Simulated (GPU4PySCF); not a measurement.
Al2(mu-NH2)2(OMe)4 (C₄H₁₆Al₂N₂O₄), SMILES [O](C)[Al]([NH2])[O]C.[O](C)[Al]([NH2])[O]C (of the two monomers; the molecule is their bridged dimer), neutral, multiplicity 1.

Geometry: B3LYP-D3(BJ)/def2-TZVP. The isomer is the one that the SMILES or the coordinates give; other isomers of the formula were not compared. Other conformers were not sampled.

All values below come from TDA-LC-ωPBE/def2-SVPD run with GPU4PySCF.

Vertical excitations. Isolated molecule, no solvent.

Computed excitation energies, oscillator strengths and character:
```json
[
 {"state": "S1", "energy (eV)": "7.29", "λ (nm)": "170", "f": "0.000", "main pairs": "HOMO→LUMO 57 %, HOMO−1→LUMO+1 14 %"},
 {"state": "S2", "energy (eV)": "7.37", "λ (nm)": "168", "f": "0.005", "main pairs": "HOMO−1→LUMO 51 %, HOMO→LUMO+1 19 %"},
 {"state": "S3", "energy (eV)": "7.40", "λ (nm)": "168", "f": "0.009", "main pairs": "HOMO−4→LUMO 48 %, HOMO−3→LUMO+1 19 %"},
 {"state": "S4", "energy (eV)": "7.41", "λ (nm)": "167", "f": "0.000", "main pairs": "HOMO−3→LUMO 49 %, HOMO−4→LUMO+1 19 %"},
 {"state": "S5", "energy (eV)": "7.49", "λ (nm)": "166", "f": "0.000", "main pairs": "HOMO−2→LUMO 56 %, HOMO−5→LUMO+1 10 %"},
 {"state": "S6", "energy (eV)": "7.67", "λ (nm)": "162", "f": "0.005", "main pairs": "HOMO−5→LUMO 43 %, HOMO−2→LUMO+1 21 %"},
 {"state": "S7", "energy (eV)": "8.00", "λ (nm)": "155", "f": "0.001", "main pairs": "HOMO−6→LUMO 42 %, HOMO−7→LUMO+1 17 %"},
 {"state": "S8", "energy (eV)": "8.03", "λ (nm)": "154", "f": "0.000", "main pairs": "HOMO−7→LUMO 40 %, HOMO−6→LUMO+1 19 %, HOMO−1→LUMO+4 6 %"},
 {"state": "S9", "energy (eV)": "8.49", "λ (nm)": "146", "f": "0.006", "main pairs": "HOMO→LUMO+2 48 %"},
 {"state": "S10", "energy (eV)": "8.56", "λ (nm)": "145", "f": "0.000", "main pairs": "HOMO→LUMO+3 28 %, HOMO−4→LUMO+2 14 %, HOMO−3→LUMO+5 11 %, HOMO−5→LUMO+1 8 %"},
 {"state": "S11", "energy (eV)": "8.57", "λ (nm)": "145", "f": "0.000", "main pairs": "HOMO−1→LUMO+2 37 %, HOMO→LUMO+5 13 %, HOMO→LUMO+7 9 %, HOMO−1→LUMO+4 6 %"},
 {"state": "S12", "energy (eV)": "8.63", "λ (nm)": "144", "f": "0.120", "main pairs": "HOMO−1→LUMO+3 22 %, HOMO−3→LUMO+2 17 %, HOMO→LUMO+1 12 %, HOMO−4→LUMO+5 9 %"},
 {"state": "T1", "energy (eV)": "7.07", "λ (nm)": "175", "f": "0", "main pairs": "HOMO→LUMO 51 %, HOMO−1→LUMO+1 12 %, HOMO→LUMO+11 9 %"},
 {"state": "T2", "energy (eV)": "7.14", "λ (nm)": "174", "f": "0", "main pairs": "HOMO−1→LUMO 43 %, HOMO→LUMO+1 18 %, HOMO−1→LUMO+11 9 %"},
 {"state": "T3", "energy (eV)": "7.18", "λ (nm)": "173", "f": "0", "main pairs": "HOMO−4→LUMO 44 %, HOMO−3→LUMO+1 17 %, HOMO−4→LUMO+11 8 %"},
 {"state": "T4", "energy (eV)": "7.19", "λ (nm)": "172", "f": "0", "main pairs": "HOMO−3→LUMO 44 %, HOMO−4→LUMO+1 17 %, HOMO−3→LUMO+11 8 %"}
]
```
Triplets are in the Tamm–Dancoff approximation.
